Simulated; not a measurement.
Ideal-gas functions of `FBN[SiH3]` at 800 K and 1 bar, from a frequency run at PBE0-D4/def2-TZVP.

Molar mass 76.94 g/mol, point group Cs (symmetry number 1), electronic degeneracy 1, moments of inertia 37.408, 142.783, 174.312 u Å². Harmonic wavenumbers (cm⁻¹, unscaled): 61, 137, 224, 542, 584, 697, 716, 795, 913, 942, 953, 968, 1057, 1094, 1326, 1430, 2237, 2242, 2243, 2635, 3641.

Use S(trans) = R[1.5 ln M + 2.5 ln T − 1.1517]; rotational temperatures θ = 24.2544 K / I; S(rot) = R[ln(√π/σ · √(T³/θAθBθC)) + 1.5]; for each mode x = 1.438777 ν̃/T, S = R[x/(eˣ − 1) − ln(1 − e⁻ˣ)] and H = RT x/(eˣ − 1); 1 cm⁻¹ = 0.0119627 kJ/mol; R = 8.31446 J/(mol·K).

Problem. By hand: the entropy, in J/(mol·K).

Solution. Translation 183.5. Rotation: θ = 0.6484, 0.1699, 0.1391 K, giving 118.0. Vibration, mode by mode: 26.69, 19.98, 15.93, 8.85, 8.28, 6.96, 6.76, 6.02, 5.07, 4.86, 4.78, 4.68, 4.12, 3.91, 2.82, 2.43, 0.76, 0.75, 0.75, 0.42, 0.09, in all 134.9. Electronic 0.0. Sum 436.4 J/(mol·K).

Problem. By hand: H − E and G − E in kJ/mol, counted from the electronic energy.

Solution. Zero-point energy ½ × 25437 × 0.0119627 = 152.1; thermal vibration 54.1; translation, rotation and pV give 4 RT = 26.6. H − E = 232.8 kJ/mol, and G − E = 232.8 − 800 × 436.4/1000 = -116.3 kJ/mol.

Vibration gives 31 % of the entropy, 46.7 J/(mol·K) of it from the modes under 150 cm⁻¹: soft modes count most, and the harmonic formula is weakest for them. The sum counts one conformer and one mirror image; others add a mixing term.

Wall times of runs on this molecule (9 atoms): PBE0-D4/def2-TZVP relaxation, 21 s; PBE0-D4/def2-TZVP vibrational analysis, 58 s. They ran on 2 threads of Intel Xeon 6975P-C. The hosts were shared with other jobs. The program was a development build.
